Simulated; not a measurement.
Reactions of `N[SiH]([AlH2])[SiH3]`.

Calculated with an electronic-structure code (gas phase, PBE0-D4/def2-TZVP geometries, no zero-point term in ΔE). CBS: MP2 limit from def2 TZ/QZ plus the TZ coupled-cluster correction, frozen cores. This one scheme is used for every species. One conformer a species, not always the lowest.

Order these by ΔE at CCSD(T)/CBS, lowest first. (Best estimate.)
A. `N[SiH]([AlH2])[SiH3]` + CH₃SH → `CS[SiH](N)[SiH3]` + `[AlH3]`
B. `N[SiH]([AlH2])[SiH3]` + `NB(S)S` → `N[Si](N)([AlH2])[SiH3]` + `SBS`
C. `N[SiH]([AlH2])[SiH3]` + `C#C` → `C#C[SiH3]` + `N[SiH2][AlH2]`
D. `N[SiH]([AlH2])[SiH3]` + `CB(N)O` → `CB(N)O[SiH3]` + `N[SiH2][AlH2]`
E. `N[SiH]([AlH2])[SiH3]` + `C=N` → `C=N[SiH](N)[SiH3]` + `[AlH3]`
F. `N[SiH]([AlH2])[SiH3]` + `O[SiH](O)[SiH3]` → `O[SiH]([SiH3])[O][AlH2]` + `N[SiH2][SiH3]`
G. `N[SiH]([AlH2])[SiH3]` + `B[SiH2]OCC` → `B[SiH2]OC[SiH3]` + `C[SiH](N)[AlH2]`
H. `N[SiH]([AlH2])[SiH3]` + `CB(C)CO` → `N[Si](O)([AlH2])[SiH3]` + `CB(C)C`

H (-200.4 kJ/mol), F (-168.5 kJ/mol), D (-90.6 kJ/mol), A (-74.2 kJ/mol), E (-49.0 kJ/mol), C (-36.4 kJ/mol), G (-9.8 kJ/mol), B (+35.9 kJ/mol).

Largest T1 diagnostic: 0.014, for `SBS`.

Wall-clock times of runs on species here: PBE0-D4/def2-TZVP vibrational analysis (14 runs), 6 s to 3.8 min each. They ran on 2 to 4 threads of various AMD EPYC, Arm Neoverse and Intel Xeon processors (where recorded), plus one NVIDIA H100 GPU for one of the runs. Some shared hosts and GPUs; development build.
